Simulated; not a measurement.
Problem. Valence configurations of Pa2+ (all share [Rn]). Calculated with a radial shooting solver on a logarithmic mesh with Libxc functionals: scalar-relativistic Kohn-Sham, PBE, spin-polarised, spherical densities, finite nucleus; open shells are filled with parallel spins first (spin-orbit coupling, left out, can overturn this in heavy ions); Fermi nuclear charge, rms radius 5.6995 fm. Order these by energy: 5f0.5 6d1 7s0.5 7p1; 5f1.5 6d1 7s0.5; 5f2 6d1; 5f2 6d0.5 7s0.5; 5f1 6d2; 5f0.5 6d2 7s0.5; 5f2 7s1; 5f2 7p1; 5f2.5 6d0.5; 5f1 6d1 7s1.

Solution. From the lowest, in eV above it: 5f2 7s1 0.000; 5f2.5 6d0.5 0.004; 5f2 6d0.5 7s0.5 0.189; 5f2 6d1 0.410; 5f1.5 6d1 7s0.5 1.111; 5f1 6d2 2.426; 5f1 6d1 7s1 2.528; 5f0.5 6d2 7s0.5 4.256; 5f2 7p1 4.882; 5f0.5 6d1 7s0.5 7p1 10.248. NIST lists [Rn] 5f2 6d1 as the ground configuration; this level of theory puts 5f2 7s1 lower, by 0.410 eV. The energies are those of spherical high-spin densities, not of single terms.

Run times: 10 timed runs behind this needed 0.42 to 0.46 s of wall time each (median 0.44 s), on one thread (processor not recorded).
